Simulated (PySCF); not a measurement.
ClCs, singlet, geometry from GFN2-xTB (such geometries of metal compounds can be far from the true shape) (core potentials on Cs).

Input for PySCF:
```python
from pyscf import gto, scf, dft

mol = gto.M(
    atom='''
Cs   -0.000000   -0.000000   -0.680243
Cl    0.000000    0.000000    2.200785
''',
    basis='def2-sv(p)',
    ecp={'Cs': 'def2-sv(p)'},
    charge=0,
    spin=0,
    verbose=5,
)

mf = dft.RKS(mol)
mf.xc = 'pbe0'
mf.kernel()
```

Task: What does this run give for the total energy, number of basis functions, Mulliken (on the basis functions themselves) charges in atom order, HOMO energy, dipole moment?

Result: 
The total energy comes out as -480.1353 Eh, the number of basis functions comes out as 42 and the Mulliken (on the basis functions themselves) charges in atom order is Cs1 0.54, Cl2 -0.54. The HOMO energy comes out as -5.73 eV and the dipole moment is 9.65 D.
